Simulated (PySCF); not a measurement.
Computed with ωB97X-D3(BJ)/def2-TZVP // PBE0-D3(BJ)/def2-TZVP run with PySCF.

```python
import json, numpy as np
from pyscf import gto, dft
from fastk import lowrank_exchange
atoms = """
Br     1.675419    -0.282445    -0.000005
B     -0.000164     0.565862    -0.000001
Br    -1.675254    -0.283418     0.000006
"""
def scf(charge, spin, dm0=None):
    mol = gto.M(atom=atoms, basis='def2-tzvp', ecp={}, charge=charge, spin=spin, verbose=4, max_memory=5040)
    mf = dft.KS(mol, xc='wb97x-d3bj').density_fit(auxbasis="def2-universal-jkfit")
    mf.grids.level = 3
    mf.conv_tol = 1e-8
    mf.max_cycle = 60
    mf.kernel(dm0)
    if not mf.converged:
        mf = mf.newton().run(mf.mo_coeff, mf.mo_occ).undo_soscf()
    return mf
mf = scf(0, 1)
lowrank_exchange(mf)  # same exchange matrices as the stock routine, built faster for response steps
mo, _, stable, _ = mf.stability(return_status=True)
if not stable:
    mf.kernel(mf.make_rdm1(mo, mf.mo_occ))
e, occ = np.ravel(mf.mo_energy), np.ravel(mf.mo_occ)
ev = 27.211386245988
occupied, empty = np.sort(e[occ > 0]) * ev, np.sort(e[occ == 0]) * ev
print("highest occupied levels (eV):", np.round(occupied[-6:], 3))
print("lowest empty levels (eV):", np.round(empty[:6], 3))
res = dict(converged=bool(mf.converged), energy=mf.e_tot, dispersion=float(mf.get_dispersion()) if mf.do_disp() else 0.0, nlc=bool(mf.do_nlc()), nao=mf.mol.nao, cycles=mf.cycles,
           occupied=occupied[-8:].tolist(), empty=empty[:8].tolist(), dipole=mf.dip_moment().tolist(), s2=float(mf.spin_square()[0]),
           mulliken=mf.mulliken_pop(verbose=3)[1].tolist(), meta_lowdin=mf.mulliken_meta(verbose=3)[1].tolist())
res["spin_pop"] = mf.mulliken_spin_pop(verbose=3)[1].tolist()
json.dump(res, open("result.json", "w"))
```

Output (fastk is a local helper that only speeds up exchange builds; the second block of atomic charges is the meta-Löwdin one):

```
nuclear repulsion = 292.083714715182
number of shells = 43
number of NR pGTOs = 252
number of NR cGTOs = 127
basis = def2-tzvp
ecp = {}

******** <class 'pyscf.df.df_jk.DFUKS'> ********
method = DFUKS
initial guess = minao
damping factor = 0
level_shift factor = 0
DIIS = <class 'pyscf.scf.diis.CDIIS'>
diis_start_cycle = 1
diis_space = 8
diis_damp = 0
SCF conv_tol = 1e-08
SCF conv_tol_grad = None
SCF max_cycles = 60
direct_scf = False
number electrons alpha = 38  beta = 37
XC library pyscf.dft.libxc version 7.1.2
    S. Lehtola, C. Steigemann, M. J. T. Oliveira, and M. A. L. Marques,  SoftwareX 7, 1–5 (2018)
XC functionals = wb97x-d3bj
    N. Mardirossian and M. Head-Gordon,  Phys. Chem. Chem. Phys. 16, 9904–9924 (2014)
radial grids:
    Treutler-Ahlrichs [JCP 102, 346 (1995); DOI:10.1063/1.469408] (M4) radial grids

becke partition: Becke, JCP 88, 2547 (1988); DOI:10.1063/1.454033
grids dens level: 3
symmetrized grids: False
small_rho_cutoff = 0
tot grids = 54896
******** <class 'pyscf.df.df.DF'> ********
auxbasis = def2-universal-jkfit
Create RSH-DF object <pyscf.df.df.DF object at 0x9c5200a3990> for omega=0.3
******** <class 'pyscf.df.df.DF'> ********
auxbasis = auxmol.basis = def2-universal-jkfit
Calc dispersion correction with DFTD3.
Parameters: xc=wb97x, version=d3bj, atm=False
init E= -5171.22830477525
  alpha nocc = 38  HOMO = -0.134722078219552  LUMO = -0.0232089139755356
  beta  nocc = 37  HOMO = -0.37541526477631  LUMO = -0.134722078219552

WARN: HOMO -0.134722078219552 >= LUMO -0.134722078219552

cycle= 1 E= -5172.9455109298  delta_E= -1.72  |g|= 0.332  |ddm|= 1.39
  alpha nocc = 38  HOMO = -0.353692327363467  LUMO = -0.0502609964535026
  beta  nocc = 37  HOMO = -0.419607043060717  LUMO = -0.0915094437161486
  HOMO = -0.353692327363  LUMO = -0.0915094437161  gap/eV = 7.13436
cycle= 2 E= -5172.97067415474  delta_E= -0.0252  |g|= 0.246  |ddm|= 0.568
  alpha nocc = 38  HOMO = -0.302988520661245  LUMO = 0.0178515496382978
  beta  nocc = 37  HOMO = -0.409982649524534  LUMO = -0.0229971103516
  HOMO = -0.302988520661  LUMO = -0.0229971103516  gap/eV = 7.61895
cycle= 3 E= -5172.99972707139  delta_E= -0.0291  |g|= 0.0447  |ddm|= 0.193
  alpha nocc = 38  HOMO = -0.311973610536633  LUMO = 0.0135324271594524
  beta  nocc = 37  HOMO = -0.408010325527099  LUMO = -0.0253224151926652
  HOMO = -0.311973610537  LUMO = -0.0253224151927  gap/eV = 7.80018
cycle= 4 E= -5173.0011972451  delta_E= -0.00147  |g|= 0.0197  |ddm|= 0.0652
  alpha nocc = 38  HOMO = -0.313591827886777  LUMO = 0.0177508776157538
  beta  nocc = 37  HOMO = -0.408351654241008  LUMO = -0.0187741955897547
  HOMO = -0.313591827887  LUMO = -0.0187741955898  gap/eV = 8.02240
cycle= 5 E= -5173.00189539414  delta_E= -0.000698  |g|= 0.00559  |ddm|= 0.0642
  alpha nocc = 38  HOMO = -0.314855203834083  LUMO = 0.0170874007170028
  beta  nocc = 37  HOMO = -0.408142878502133  LUMO = -0.0193593373504335
  HOMO = -0.314855203834  LUMO = -0.0193593373504  gap/eV = 8.04085
cycle= 6 E= -5173.00199316325  delta_E= -9.78e-05  |g|= 0.00191  |ddm|= 0.0259
  alpha nocc = 38  HOMO = -0.314881604292959  LUMO = 0.0171861684033825
  beta  nocc = 37  HOMO = -0.408480833021657  LUMO = -0.019252643681277
  HOMO = -0.314881604293  LUMO = -0.0192526436813  gap/eV = 8.04447
cycle= 7 E= -5173.00200424862  delta_E= -1.11e-05  |g|= 0.000526  |ddm|= 0.00845
  alpha nocc = 38  HOMO = -0.314845119355548  LUMO = 0.0173390645631883
  beta  nocc = 37  HOMO = -0.408393011725148  LUMO = -0.0190975972390479
  HOMO = -0.314845119356  LUMO = -0.019097597239  gap/eV = 8.04770
cycle= 8 E= -5173.00200483722  delta_E= -5.89e-07  |g|= 0.00012  |ddm|= 0.00181
  alpha nocc = 38  HOMO = -0.314851630032408  LUMO = 0.0173234057591269
  beta  nocc = 37  HOMO = -0.408412711429017  LUMO = -0.0191311916873182
  HOMO = -0.314851630032  LUMO = -0.0191311916873  gap/eV = 8.04696
cycle= 9 E= -5173.00200486494  delta_E= -2.77e-08  |g|= 2.49e-05  |ddm|= 0.000328
  alpha nocc = 38  HOMO = -0.314845721750878  LUMO = 0.0173283909969797
  beta  nocc = 37  HOMO = -0.408409164281008  LUMO = -0.019130399526059
  HOMO = -0.314845721751  LUMO = -0.0191303995261  gap/eV = 8.04682
cycle= 10 E= -5173.00200486637  delta_E= -1.43e-09  |g|= 6.4e-06  |ddm|= 8.2e-05
  alpha nocc = 38  HOMO = -0.314847413497224  LUMO = 0.0173273518051751
  beta  nocc = 37  HOMO = -0.408410634589962  LUMO = -0.0191319378687425
  HOMO = -0.314847413497  LUMO = -0.0191319378687  gap/eV = 8.04683
Extra cycle  E= -5173.00200486644  delta_E= -7.64e-11  |g|= 3.6e-06  |ddm|= 1.56e-05
converged SCF energy = -5173.00200486644  <S^2> = 0.75308787  2S+1 = 2.0030855
uhf_internal: lowest eigs of H = [0.14092652 0.3548451  0.37058882]
<class 'pyscf.df.df_jk.DFUKS'> wavefunction is stable in the internal stability analysis
highest occupied levels (eV): [-12.432 -11.465 -11.465 -11.279 -11.113  -8.567]
lowest empty levels (eV): [-0.521 -0.019  0.472  2.971  3.112  3.357]
Calc dispersion correction with DFTD3.
Parameters: xc=wb97x, version=d3bj, atm=False
Dipole moment(X, Y, Z, Debye):  0.00011, -0.39397,  0.00000
 ** Mulliken atomic charges   ( Nelec_alpha | Nelec_beta ) **
charge of  0Br =     -0.00187  (    17.53801     17.46386 )
charge of  1B =      0.00374  (     2.92398      2.07228 )
charge of  2Br =     -0.00187  (    17.53801     17.46386 )
 ** Mulliken pop alpha/beta on meta-lowdin orthogonal AOs **
 ** Mulliken atomic charges   ( Nelec_alpha | Nelec_beta ) **
charge of  0Br =      0.02089  (    17.52601     17.45310 )
charge of  1B =     -0.04178  (     2.94797      2.09381 )
charge of  2Br =      0.02089  (    17.52601     17.45310 )
 ** Mulliken Spin Density (per atom)  **
spin density of  0 Br =      0.07415
spin density of  1 B =      0.85170
spin density of  2 Br =      0.07415
```

Cost: around 80 core-seconds (rough).
